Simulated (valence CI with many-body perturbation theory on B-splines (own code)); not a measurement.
## Fl100+: key properties

Level of theory: valence CI with perturbative core correlation (CI+MBPT): four valence electrons over a frozen Dirac-Fock core [Ne], radial functions for each j: 9 s, 9 p, 8 d, 6 f, 3 g, 1 h, with the one-electron correlation potential Σ1 (screened to all orders), the two-electron term Σ2, the three-electron term Σ3, Breit, model QED; selected single and double excitations, second order for the rest, scaled by the run's own slope (own B-spline code, finite nucleus).

No measured spectrum was set against this ion. As an estimate, large intervals hold to a few tenths of a per cent, small ones and those within an open d or f shell to about a per cent. The start configuration was taken from a lighter ion of the sequence.

Levels are named by their leading jj configuration (3d3/2^4 stands for four electrons in 3d with j = 3/2), which in mixed levels can hold well under half, so a name can repeat and another be missing.

Rates and lifetimes use the calculated energies. Strong lines usually hold to 10 to 20 %, long lifetimes can be off by a factor of two.

Question: What is the ground level?

Answer: (3s^2 3p1/2^2) J=0, composition 67 % 3s²3p² ³P + 33 % 3s²3p² ¹S.

Question: Where does the other parity begin?

Answer: At (3s 3p1/2^2 3p3/2) J=2, 3641.7 eV.

Question: Name the longest-lived excited levels whose lifetime is computed, and their main decay.

Answer: (3s^2 3p1/2 3p3/2) J=2 at 3321.2 eV lives 34.5 ps, mostly by E2 to (3s^2 3p1/2^2) J=0; (3s^2 3p1/2 3d3/2) J=2 at 3689.5 eV lives 30.5 ps, mostly by E1 to (3s^2 3p1/2 3p3/2) J=2.

Question: How well does LS coupling describe the low levels?

Answer: Among the lowest 20 levels the leading LS term, summed over configurations, holds 58 % on average. For single configurations the figures are 54 % in LS and 92 % in jj coupling. Terms mix most in the J = 2 level at 4678.8 eV, where the leading one holds 27 %.

Question: What is the ionisation energy?

Answer: 20344 eV.

Question: What are the static dipole polarisabilities of the lowest levels?

Answer: (3s^2 3p1/2^2) J=0 0.000125 bohr³, of which the core gives 5.73e-06.

Time and hardware: the run behind this took 24 s of wall time on one thread of Arm Neoverse V2. The host was shared, so the time is rough.
